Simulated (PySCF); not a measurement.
**`C=C[Si@@H]([NH2+]C)SC`, [C4H12NSSi]+, charge +1**

Molfile (atoms numbered from 1):
```
C4H12NSSi
     RDKit          3D

 19 18  0  0  0  0  0  0  0  0999 V2000
    0.0714    2.2424    0.7251 C   0  0  0  0  0  0  0  0  0  0  0  0
   -0.1819    1.0130    1.1680 C   0  0  0  0  0  0  0  0  0  0  0  0
    0.2424   -0.5495    0.2167 Si  0  0  1  0  0  4  0  0  0  0  0  0
   -1.3414   -0.9963   -0.7476 N   0  0  0  0  0  0  0  0  0  0  0  0
   -2.5548   -1.0789    0.0769 C   0  0  0  0  0  0  0  0  0  0  0  0
    1.5098   -0.3284   -1.4701 S   0  0  0  0  0  0  0  0  0  0  0  0
    3.1068    0.0653   -0.6946 C   0  0  0  0  0  0  0  0  0  0  0  0
    0.5294    2.4281   -0.2345 H   0  0  0  0  0  0  0  0  0  0  0  0
   -0.1741    3.1164    1.3062 H   0  0  0  0  0  0  0  0  0  0  0  0
   -0.6281    0.9021    2.1492 H   0  0  0  0  0  0  0  0  0  0  0  0
    0.4163   -1.7492    1.0239 H   0  0  0  0  0  0  0  0  0  0  0  0
   -1.2020   -1.8850   -1.2320 H   0  0  0  0  0  0  0  0  0  0  0  0
   -1.4812   -0.3003   -1.4829 H   0  0  0  0  0  0  0  0  0  0  0  0
   -2.4166   -1.8260    0.8541 H   0  0  0  0  0  0  0  0  0  0  0  0
   -3.4238   -1.3503   -0.5200 H   0  0  0  0  0  0  0  0  0  0  0  0
   -2.7373   -0.1158    0.5463 H   0  0  0  0  0  0  0  0  0  0  0  0
    3.0086    0.9497   -0.0754 H   0  0  0  0  0  0  0  0  0  0  0  0
    3.8011    0.2540   -1.5073 H   0  0  0  0  0  0  0  0  0  0  0  0
    3.4454   -0.7821   -0.1093 H   0  0  0  0  0  0  0  0  0  0  0  0
  1  2  2  0
  2  3  1  0
  3  4  1  0
  4  5  1  0
  3  6  1  0
  6  7  1  0
  1  8  1  0
  1  9  1  0
  2 10  1  0
  3 11  1  1
  4 12  1  0
  4 13  1  0
  5 14  1  0
  5 15  1  0
  5 16  1  0
  7 17  1  0
  7 18  1  0
  7 19  1  0
M  CHG  1   4   1
M  END
```

Computed with PySCF 2.14.0, GIAO CAM-B3LYP/pcSseg-1 magnetisability, rotational g tensor and spin-rotation constants, non-relativistic, gas phase. Geometry: GFN2-xTB.

For an ion the centre-of-mass motion in the field is neglected.

Give the nuclear spin-rotation constants along the inertial axes (H = +C I·J) beside the isotropic shieldings.

Rotational constants 2.2578, 1.2139, 0.8996 GHz. A star marks the isotopologue with that one atom substituted, in its own axes.
| atom | isotope | Caa (kHz) | Cbb (kHz) | Ccc (kHz) | mean (kHz) | σ (ppm) |
| --- | --- | --- | --- | --- | --- | --- |
| N4 | 14N | 0.114 | 0.055 | 0.040 | 0.069 | 215.7 |
| H8 | 1H | -0.067 | -0.098 | -0.029 | -0.065 | 24.5 |
| H9 | 1H | -0.241 | 0.112 | -0.109 | -0.079 | 24.1 |
| H10 | 1H | -0.095 | -0.080 | -0.048 | -0.074 | 25.4 |
| H11 | 1H | -0.227 | -0.116 | 0.019 | -0.108 | 26.1 |
| H12 | 1H | -0.301 | 0.001 | -0.118 | -0.140 | 28.2 |
| H13 | 1H | -0.309 | -0.162 | -0.002 | -0.158 | 28.7 |
| H14 | 1H | -0.255 | -0.153 | 0.006 | -0.134 | 28.8 |
| H15 | 1H | -0.135 | -0.096 | -0.078 | -0.103 | 28.5 |
| H16 | 1H | -0.255 | 0.006 | -0.109 | -0.120 | 28.7 |
| H17 | 1H | -0.248 | 0.005 | -0.115 | -0.119 | 29.6 |
| H18 | 1H | -0.045 | -0.136 | -0.083 | -0.088 | 29.0 |
| H19 | 1H | -0.247 | -0.138 | -0.004 | -0.130 | 29.3 |
| C1 | 13C* | 0.651 | 0.603 | 0.277 | 0.511 | 18.4 |
| C2 | 13C* | 0.581 | 0.502 | 0.229 | 0.438 | 56.4 |
| Si3 | 29Si* | -1.425 | -0.807 | -0.621 | -0.951 | 323.0 |
| C5 | 13C* | 0.294 | 0.205 | 0.150 | 0.216 | 155.2 |
| S6 | 33S* | 0.218 | 0.238 | 0.175 | 0.210 | 699.9 |
| C7 | 13C* | 0.301 | 0.151 | 0.114 | 0.189 | 174.6 |

For the geometry as given, no vibrational averaging.

How do the rotational constants and the g tensor change when H8, H9, H10, H11, H12, H13, H14, H15, H16, H17, H18, H19 are replaced by deuterium?

Constants 1.8912, 1.0135, 0.7636 GHz; g 0.0065, 0.0024, 0.0056, against 0.0078, 0.0031, 0.0067 before.

Time and hardware: the PySCF run behind this (19 atoms in its input) needed 51 s on one thread of Arm Neoverse V1, with a peak memory of 1 GiB. The host was shared with other jobs.
